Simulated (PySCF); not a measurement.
Job file and geometry (Å, from GFN2-xTB) of an NMR shielding run on SMILES [BH2][GeH2][N](B)C, CH9B2GeN, GIAO PBE0/pcSseg-1 NMR shielding, non-relativistic, gas phase (PySCF 2.14.0, density-fitted response routines); density fitting, a coarse starting grid and PySCF grid level 2 are the driver's defaults:

```
$ OMP_NUM_THREADS=1 python probes_run.py task.json out

{"job": {"kind": "nmr", "xc": "PBE0", "basis": "pcSseg-1"}, "charge": 0, "multiplicity": 1}
B      1.867791     1.124510    -0.144398
Ge     1.143080    -0.787492    -0.402294
N     -0.584482    -0.118373     0.093231
B     -0.514037     1.208152     0.361928
C     -1.758984    -0.953778     0.155762
H      2.156553     1.699711    -1.127979
H      2.558145     1.293602     0.791877
H      0.779040    -1.519014    -1.702295
H      1.232327    -2.001236     0.534893
H      0.648189     1.657850     0.222797
H     -1.355312     1.947893     0.689728
H     -1.590793    -1.767614     0.865185
H     -1.944964    -1.399777    -0.824257
H     -2.637231    -0.384907     0.463657
```

Task: What does the program print?

Result: 
```
coarse grid: 50328 points
cycle   1  E = -2224.2075351816  dE = -3.491e-01  |g| = 8.893e-01  |ddm| = 3.269e+00
cycle   2  E = -2224.1696229865  dE =  3.791e-02  |g| = 9.473e-01  |ddm| = 9.597e-01
cycle   3  E = -2224.2671764936  dE = -9.755e-02  |g| = 1.866e-01  |ddm| = 6.359e-01
cycle   4  E = -2224.2735319311  dE = -6.355e-03  |g| = 7.446e-02  |ddm| = 1.588e-01
cycle   5  E = -2224.2745453041  dE = -1.013e-03  |g| = 5.248e-03  |ddm| = 5.452e-02
cycle   6  E = -2224.2745513201  dE = -6.016e-06  |g| = 1.303e-03  |ddm| = 7.363e-03
final grid: 106008 points
cycle   7  E = -2224.2745891972  dE = -1.987e-08  |g| = 1.371e-03  |ddm| = 3.578e-03
cycle   8  E = -2224.2745890051  dE =  1.921e-07  |g| = 1.643e-03  |ddm| = 2.670e-03
cycle   9  E = -2224.2745897561  dE = -7.511e-07  |g| = 2.253e-04  |ddm| = 1.427e-03
cycle  10  E = -2224.2745897668  dE = -1.065e-08  |g| = 4.616e-05  |ddm| = 1.648e-04
cycle  11  E = -2224.2745897672  dE = -4.438e-10  |g| = 3.673e-06  |ddm| = 4.000e-05
converged SCF energy = -2224.2745897672

GIAO shielding tensors (ppm)
atom      isotropic    diamagn.    paramagn.     s11        s22        s33       span
  0 B       98.103     194.281     -96.178     62.664     80.737    150.908     88.244
  1 Ge    1434.269    2758.788   -1324.519   1355.672   1370.983   1576.151    220.479
  2 N       84.055     331.601    -247.546    -56.120     85.999    222.286    278.406
  3 B       65.232     201.113    -135.881     14.860     71.680    109.155     94.295
  4 C      142.720     243.440    -100.719    120.374    122.654    185.133     64.760
  5 H       27.227      29.519      -2.292     23.402     27.912     30.368      6.965
  6 H       27.230      29.506      -2.276     23.421     27.907     30.363      6.942
  7 H       26.678      30.185      -3.507     21.113     22.606     36.317     15.204
  8 H       26.673      30.170      -3.497     21.109     22.614     36.296     15.187
  9 H       34.036      34.812      -0.776     30.450     32.096     39.564      9.115
 10 H       26.815      30.863      -4.048     24.956     25.371     30.118      5.162
 11 H       28.564      29.041      -0.477     24.401     26.965     34.327      9.926
 12 H       28.559      29.025      -0.466     24.409     26.932     34.335      9.926
 13 H       28.474      28.620      -0.146     24.853     26.408     34.161      9.308
```

Relativistic effects, spin–orbit coupling among them, are left out; they matter for Ge and for the light atoms bonded to it.

Size and cost of the density-fitted run: 154 basis functions, 24 s wall time on 1 thread of an Intel Xeon Platinum 8259CL, shared host; peak memory 0.68 GiB.
